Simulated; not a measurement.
Reaction (ligand exchange at the Si–O bond): `COB(F)O[SiH3]` + `O[SiH](O)Br` → `O[SiH](Br)O[SiH3]` + `COB(O)F`

Calculated with an electronic-structure code (gas phase, PBE0-D4/def2-TZVP geometries, no zero-point term in ΔE). CCSD(T)/CBS is the MP2 limit (def2-TZVPP, def2-QZVPP) plus CCSD(T) − MP2 in def2-TZVPP, frozen cores. Functionals use def2-TZVPP. For Br outer-core shells are correlated without core-valence functions, which leaves a few kJ/mol of doubt a bond. Scalar relativity is left out up to krypton. Each species was taken in one conformer, which may not be the lowest.

| level | ΔE (kJ/mol) |
| --- | --- |
| PBE-QIDH | -15.0 |
| MP2/CBS(def2) | -16.4 |

(1) What does CCSD(T)/CBS give? (Estimate.)

Largest T1 diagnostic among the species: 0.012.

Results:

(1) The program gave: -15.5 kJ/mol. The listed levels differ from it by 0.5, -0.9 kJ/mol.

Leaving LDA and LC-ωPBE aside and taking each functional with its dispersion term where it has one, the values, not all of them listed here, spread over 4.6 kJ/mol, from BHLYP-D4 to r2SCAN-D4. The D4 term adds −3.1 kJ/mol with B3LYP and −1.7 kJ/mol with PBE0; it sums over pairs of atoms, weighted by their polarisabilities, and B3LYP, whose exchange is more repulsive, gets the larger term. At CCSD(T), def2-SVP lies −4.0 kJ/mol from the extrapolated value and def2-TZVPP +0.3 kJ/mol.

B3LYP here is the variant with VWN-RPA as its local correlation; programs differ in this.

CCSD(T)/CBS has its own doubt, a few kJ/mol and more with outer-core shells, so smaller differences from it don't rank the levels.

Wall-clock times of runs on species here (7 to 12 atoms): PBE0-D4/def2-TZVPP single point (4 runs), 3.3 to 6 s each; r2SCAN-D4/def2-TZVPP single point (4 runs), 4.3 to 9.5 s each; PBE0-D4/def2-TZVP relaxation (4 runs), 36 s to 4.5 min each; CCSD(T)/def2-TZVPP single point (4 runs), 82 s to 5.4 min each. They ran on 2 to 4 threads of AMD EPYC 7B13 or Arm Neoverse V1 (where recorded). Some hosts were shared, so the times are rough. The program was a development build.
